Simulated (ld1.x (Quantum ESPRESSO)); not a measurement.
## Pu (Z = 94): from the effect back to the setting (PAW)

Base potential:

plutonium (Pu), PAW, made with ld1.x (Quantum ESPRESSO) 7.5 (PBEsol, scalar-relativistic). Core [Xe] 4f14 5d10, reference 5f6 6s2 6p6 6d1 7s1 7p0. Waves: 6s (bound): rcut 1.80, rcutus 2.00 bohr; 7s (bound): rcut 1.80, rcutus 2.00 bohr; 6p (bound): rcut 2.35, rcutus 2.65 bohr; 7p (bound, empty): rcut 2.35, rcutus 2.65 bohr; 6d (bound): rcut 3.15, rcutus 3.55 bohr; 6d channel at 3.4 Ry: rcut 3.15, rcutus 3.55 bohr; 5f (bound): rcut 1.35, rcutus 1.45 bohr; 5f channel at 4.7 Ry: rcut 1.35, rcutus 1.45 bohr. Local part: all-electron potential smoothed inside 3.15 bohr (lloc = -1). Core correction: Bessel-smoothed model core inside 1.35 bohr. Augmentation charge: BESSEL, radius 1.35 bohr.

Cutoffs, loose and tight: the cutoffs (Ry, on a coarse ladder) from which the occupation-weighted sum of valence levels, in a spherical-Bessel basis at the reference potential, stays within 10 and 1 mRy of its value at 400 Ry. They do not see the model core or the augmentation charge, which bear on the density cutoff. Test errors are all-electron minus pseudo excitation energies from the reference, over the configurations 5f6 6s2 6p6 6d0 7s2 7p0; 5f6 6s2 6p6 6d0 7s1 7p0; 5f6 6s2 6p6 6d0 7s0 7p0; 5f5 6s2 6p6 6d1 7s2 7p0; 5f4 6s2 6p6 6d0 7s0 7p0; 5f5 6s2 6p6 6d1 7s1 7p0; 5f7 6s2 6p6 6d0 7s0 7p0; variants that change the core or the reference have their own tests.

Only the scale of all radii but the core radius (base = 1) is moved (5 further runs of the sweep failed or gave no value and are left out):

| scale of all radii but the core radius (base = 1) | cutoff, loose | cutoff, tight | bound ghosts | largest test error (meV) |
| --- | --- | --- | --- | --- |
| 1.04 | 70 Ry | 110 Ry | none | +119 over the solved tests; test run stopped at test 5 of 7 (negative rho) |
| 1.19 | 50 Ry | 80 Ry | none | +4.7 over the solved tests; test run stopped at test 3 of 7 (negative rho) |
| 1.24 | 45 Ry | 70 Ry | none | test run stopped at test 2 of 7 (negative rho), 1 before it not solved |
| 1.4 | 35 Ry | 55 Ry | none | test run stopped at test 1 of 7 (negative rho) |

One more run gave cutoff, loose: 40 Ry; cutoff, tight: 70 Ry; bound ghosts: none; largest test error (meV): test run stopped at test 2 of 7 (negative rho), 1 before it not solved. Which value of the scale of all radii but the core radius (base = 1) was used?

1.31. The loose cutoff moves one way along this sweep, from 70 Ry at 1.04 to 35 Ry at 1.4, which places the run between 1.24 and 1.4.

Timing: 6 timed runs behind this took 2.7 to 4.3 s of wall time each (median 3.6 s), on one thread (processor not recorded).
